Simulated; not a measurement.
The thallium ion Tl+, 80 electrons, occupied as [Hg]. All-electron calculation, scalar-relativistic Kohn-Sham, AM05, spin-polarised, spherical densities, finite nucleus; Fermi nuclear charge, rms radius 5.4759 fm. Program: a radial shooting solver on a logarithmic mesh with Libxc functionals.

Normalised radial functions P(r) = r R(r), r in bohr:

| r | 5p | 5d | 6s |
|---|---|---|---|
| 0.0007198 | 0.0016 | 0.0000 | 0.0242 |
| 0.001127 | 0.0033 | 0.0000 | 0.0335 |
| 0.001763 | 0.0070 | 0.0000 | 0.0451 |
| 0.00276 | 0.0144 | 0.0001 | 0.0586 |
| 0.00432 | 0.0296 | 0.0005 | 0.0713 |
| 0.006761 | 0.0592 | 0.0016 | 0.0770 |
| 0.01067 | 0.1138 | 0.0053 | 0.0642 |
| 0.0167 | 0.1972 | 0.0164 | 0.0199 |
| 0.02613 | 0.2885 | 0.0466 | -0.0557 |
| 0.0409 | 0.2987 | 0.1164 | -0.1166 |
| 0.06402 | 0.0814 | 0.2337 | -0.0647 |
| 0.1002 | -0.3252 | 0.3193 | 0.1114 |
| 0.1568 | -0.3599 | 0.1569 | 0.1347 |
| 0.2474 | 0.3590 | -0.3027 | -0.1639 |
| 0.3873 | 0.5368 | -0.4225 | -0.1415 |
| 0.6062 | -0.5787 | 0.2353 | 0.3175 |
| 0.9488 | -1.1700 | 0.8926 | 0.1446 |
| 1.485 | -0.5935 | 0.8118 | -0.5514 |
| 2.324 | -0.1059 | 0.3746 | -0.7210 |
| 3.638 | -0.0052 | 0.0872 | -0.3512 |
| 5.74 | 0.0000 | 0.0073 | -0.0615 |

5p: eigenvalue -83.414 eV, 3 radial nodes at r = 0.0705, 0.203, 0.495 bohr, <r> = 1.01 bohr, 90 % of the charge inside 1.46 bohr. 5d: eigenvalue -22.780 eV, 2 radial nodes at r = 0.186, 0.535 bohr, <r> = 1.38 bohr, 90 % of the charge inside 2.12 bohr. 6s: eigenvalue -16.329 eV, 5 radial nodes at r = 0.0191, 0.0767, 0.198, 0.446, 1.04 bohr, <r> = 2.38 bohr, 90 % of the charge inside 3.48 bohr.

Timing: the calculation behind this needed 0.3 s of wall time on one thread (processor not recorded).
